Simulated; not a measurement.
Reactions of ClH7OSi3 (`[SiH3]O[SiH]([SiH3])Cl`).

Calculated with an electronic-structure code (gas phase, PBE0-D4/def2-TZVP geometries, no zero-point term in ΔE). CBS: MP2 limit from def2 TZ/QZ plus the TZ coupled-cluster correction, frozen cores. This one scheme is used for every species, atoms too. No spin–orbit coupling; open shells (•) take unrestricted orbitals. Spin–orbit coupling would lower the free atoms: a little for Cl. Each species was taken in one conformer, which may not be the lowest.

Task: Order these by ΔE at CCSD(T)/CBS, lowest first. (Best estimate.)
A. `[SiH3]O[SiH]([SiH3])Cl` + `CO[SiH](N)N` → `CO[SiH](Cl)O[SiH3]` + `N[SiH](N)[SiH3]`
B. `[SiH3]O[SiH]([SiH3])Cl` → disiloxane + `[SiH]Cl`
C. `[SiH3]O[SiH]([SiH3])Cl` → Cl• + `[SiH3]O[SiH][SiH3]`•
D. `[SiH3]O[SiH]([SiH3])Cl` → `O[SiH2][SiH]([SiH3])Cl`
E. `[SiH3]O[SiH]([SiH3])Cl` + `CC#CCF` → `F[SiH](Cl)O[SiH3]` + `CC#CC[SiH3]`
F. `[SiH3]O[SiH]([SiH3])Cl` + H₂ → `[SiH3]O[SiH2][SiH3]` + HCl
G. `[SiH3]O[SiH]([SiH3])Cl` + H₂S → `[SiH3]O[SiH](S)Cl` + SiH₄
H. `[SiH3]O[SiH]([SiH3])Cl` → `[SiH3]O[SiH]Cl`• + `[SiH3]`•

Result: E (-257.0 kJ/mol), G (-70.1 kJ/mol), A (+2.6 kJ/mol), F (+91.8 kJ/mol), D (+116.5 kJ/mol), B (+208.2 kJ/mol), H (+335.6 kJ/mol), C (+479.7 kJ/mol).

Largest T1 diagnostic: 0.015, for `[SiH3]O[SiH][SiH3]`•.

Wall-clock times of runs on species here: PBE0-D4/def2-TZVP vibrational analysis (15 runs), 0.15 s to 4.5 min each. They ran on 2 to 4 threads of various AMD EPYC, Arm Neoverse and Intel Xeon processors (where recorded). Some shared hosts; development build.
